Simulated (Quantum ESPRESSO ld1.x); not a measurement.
Problem. Species: Np59+. Configuration: [Ar] 3d10 4s2 4p4. Calculated with ld1.x of Quantum ESPRESSO 7.5: Dirac Kohn-Sham, LDA (Slater exchange, Perdew-Zunger correlation), spin-unpolarised, spherical densities, point nucleus; open shells are shared between the two j in proportion to 2j + 1. Some entries of the table are withheld. Estimate them.

orbital     occ.  eigenvalue (Ry)  <r> (bohr)  <1/r> (bohr^-1)
1s1/2          2         -8991.81         (1)            125.4
2s1/2          2         -1892.07     0.05550            31.81
2p1/2          2         -1834.94     0.04488              (2)
2p3/2          4         -1537.29     0.05520              (3)
3s1/2          2         -657.082         (4)            11.75
3p1/2          2         -632.031         (5)            11.64
3p3/2          4         -560.597         (6)            9.369
3d3/2          4         -522.563      0.1299              (7)
3d5/2          6         -507.932      0.1350              (8)
4s1/2          2         -317.882      0.2839            5.651
4p1/2    1.33333         -306.809      0.2786            5.568
4p3/2    2.66667         -282.250      0.3034            4.775

Solution. 
(1) 1s1/2 <r> (bohr): 0.01342
(2) 2p1/2 <1/r> (bohr^-1): 31.68
(3) 2p3/2 <1/r> (bohr^-1): 23.11
(4) 3s1/2 <r> (bohr): 0.1426
(5) 3p1/2 <r> (bohr): 0.1337
(6) 3p3/2 <r> (bohr): 0.1511
(7) 3d3/2 <1/r> (bohr^-1): 9.250
(8) 3d5/2 <1/r> (bohr^-1): 8.799

The calculation behind this needed 0.94 s on one thread (processor not recorded).
